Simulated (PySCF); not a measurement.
Isomers of C6H11ClO2Si, mass 178.022 u with the commonest isotopes. Computed with PBE0/pcSseg-1 in PySCF (dipole) on a GFN2-xTB geometry, gas phase. One conformer each, none proved a minimum here; rigid rotors.

Question: Order these by dipole moment, smallest first.
A. `[CH3:1][C:2](=[O:3])/[C:4](=[CH:5]/[O:6][SiH3:7])[C@@H:8]([CH3:9])[Cl:10]` with C1–C2–C4–C5 -3°, C4–C5–O6–Si7 -157°, C2–C4–C8–C9 117°
B. `[Cl:1][Si@@H:2]1[CH2:3][O:4][CH2:5][C@H:6]([CH:7]2[CH2:8][CH2:9]2)[O:10]1` with C5–C6–C7–C8 86°, Cl1–Si2–C3–O4 -149°, Si2–C3–O4–C5 58°, C3–O4–C5–C6 -75°, O4–C5–C6–C7 -178°
C. `[CH3:1][C:2](=[O:3])[O:4][Si@@H:5]([Cl:6])[CH2:7][CH:8]1[CH2:9][CH2:10]1` with C1–C2–O4–Si5 179°, C2–O4–Si5–Cl6 -177°, O4–Si5–C7–C8 -50°, Si5–C7–C8–C9 155°
D. `[CH3:1][CH2:2][O:3][C:4](=[O:5])/[C:6]([Cl:7])=[CH:8]/[SiH2:9][CH3:10]` with C1–C2–O3–C4 -81°, C2–O3–C4–O5 -3°, O3–C4–C6–Cl7 2°, C6–C8–Si9–C10 -177°

Answer: D (0.53 D), C (1.01 D), B (1.57 D), A (4.98 D).

Question: Order these by rotational constant B, largest first.
A. `[CH3:1][C:2](=[O:3])/[C:4](=[CH:5]/[O:6][SiH3:7])[C@@H:8]([CH3:9])[Cl:10]` with C1–C2–C4–C5 -3°, C4–C5–O6–Si7 -157°, C2–C4–C8–C9 117°
B. `[CH3:1][CH2:2][O:3][C:4](=[O:5])/[C:6]([Cl:7])=[CH:8]/[SiH2:9][CH3:10]` with C1–C2–O3–C4 -81°, C2–O3–C4–O5 -3°, O3–C4–C6–Cl7 2°, C6–C8–Si9–C10 -177°
C. `[CH3:1][C:2](=[O:3])[O:4][Si@@H:5]([Cl:6])[CH2:7][CH:8]1[CH2:9][CH2:10]1` with C1–C2–O4–Si5 179°, C2–O4–Si5–Cl6 -177°, O4–Si5–C7–C8 -50°, Si5–C7–C8–C9 155°
D. `[Cl:1][C@H:2]1[CH2:3][O:4][Si@H:5]([CH:6]2[CH2:7][CH2:8]2)[O:9][CH2:10]1` with O4–Si5–C6–C7 87°, Cl1–C2–C3–O4 -177°, C2–C3–O4–Si5 -46°, C3–O4–Si5–C6 147°, Si5–C6–C7–C8 108°
E. `[Cl:1][Si@@H:2]1[CH2:3][O:4][CH2:5][C@H:6]([CH:7]2[CH2:8][CH2:9]2)[O:10]1` with C5–C6–C7–C8 86°, Cl1–Si2–C3–O4 -149°, Si2–C3–O4–C5 58°, C3–O4–C5–C6 -75°, O4–C5–C6–C7 -178°

Answer: C (909.9 MHz), A (687.9 MHz), E (612.3 MHz), D (464.7 MHz), B (442.6 MHz).

Question: Order these by radius of gyration √(Σ m r²/M), smallest first.
A. `[CH3:1][CH2:2][O:3][C:4](=[O:5])/[C:6]([Cl:7])=[CH:8]/[SiH2:9][CH3:10]` with C1–C2–O3–C4 -81°, C2–O3–C4–O5 -3°, O3–C4–C6–Cl7 2°, C6–C8–Si9–C10 -177°
B. `[Cl:1][C@H:2]1[CH2:3][O:4][Si@H:5]([CH:6]2[CH2:7][CH2:8]2)[O:9][CH2:10]1` with O4–Si5–C6–C7 87°, Cl1–C2–C3–O4 -177°, C2–C3–O4–Si5 -46°, C3–O4–Si5–C6 147°, Si5–C6–C7–C8 108°
C. `[CH3:1][C:2](=[O:3])[O:4][Si@@H:5]([Cl:6])[CH2:7][CH:8]1[CH2:9][CH2:10]1` with C1–C2–O4–Si5 179°, C2–O4–Si5–Cl6 -177°, O4–Si5–C7–C8 -50°, Si5–C7–C8–C9 155°
D. `[Cl:1][Si@@H:2]1[CH2:3][O:4][CH2:5][C@H:6]([CH:7]2[CH2:8][CH2:9]2)[O:10]1` with C5–C6–C7–C8 86°, Cl1–Si2–C3–O4 -149°, Si2–C3–O4–C5 58°, C3–O4–C5–C6 -75°, O4–C5–C6–C7 -178°

Answer: C (2.378 Å), D (2.478 Å), B (2.611 Å), A (2.760 Å).

```json
{"SMILES": "CC(=O)O[Si@@H](Cl)CC1CC1", "point group": "C1", "Ia (u·Å²)": "547.47", "Ib (u·Å²)": "555.41", "Ic (u·Å²)": "910.39", "κ": "0.93", "μa (D)": "0.40", "μb (D)": "0.34", "μc (D)": "0.86"}
{"SMILES": "Cl[C@H]1CO[Si@H](C2CC2)OC1", "point group": "Cs", "Ia (u·Å²)": "161.07", "Ib (u·Å²)": "1087.55", "Ic (u·Å²)": "1178.72", "κ": "-0.97", "μa (D)": "1.01", "μb (D)": "0.00", "μc (D)": "0.13"}
{"SMILES": "CCOC(=O)/C(Cl)=C/[SiH2]C", "point group": "C1", "Ia (u·Å²)": "247.24", "Ib (u·Å²)": "1141.93", "Ic (u·Å²)": "1323.44", "κ": "-0.93", "μa (D)": "0.38", "μb (D)": "0.10", "μc (D)": "0.36"}
{"SMILES": "Cl[Si@@H]1COC[C@H](C2CC2)O1", "point group": "C1", "Ia (u·Å²)": "306.44", "Ib (u·Å²)": "825.32", "Ic (u·Å²)": "1054.12", "κ": "-0.77", "μa (D)": "1.31", "μb (D)": "0.83", "μc (D)": "0.21"}
{"SMILES": "CC(=O)/C(=C/O[SiH3])[C@@H](C)Cl", "point group": "C1", "Ia (u·Å²)": "438.76", "Ib (u·Å²)": "734.72", "Ic (u·Å²)": "995.92", "κ": "-0.44", "μa (D)": "3.27", "μb (D)": "3.65", "μc (D)": "0.89"}
```

Timing: 5 timed runs behind this (PBE0/pcSseg-1 NMR shielding; inputs of 21 atoms) needed 37 s to 2.8 min of wall time each (median 58 s), on one thread of various Arm Neoverse and Intel Xeon processors. The hosts were shared, so the times are rough.
